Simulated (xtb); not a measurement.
BiBr2, charge +1, singlet, at a GFN2-xTB geometry (such geometries of metal compounds can be far from the true shape).

Here is a job for xtb.
```
$ xtb mol.xyz --gfn 2 --chrg 1 --gbsa water --json

# file mol.xyz
3

Bi     0.67128196     0.35682079     0.22193400
Br    -1.13430237     0.94178527    -1.43414805
Br    -0.45759485    -1.78796029     0.90784742
```

Q: What does this run give for the partial charges in atom order, total energy, HOMO-LUMO gap?

A: 
The partial charges in atom order is Bi1 1.07, Br2 -0.04, Br3 -0.04 and the total energy comes out as -10.2317 Eh. The HOMO-LUMO gap is 1.61 eV.
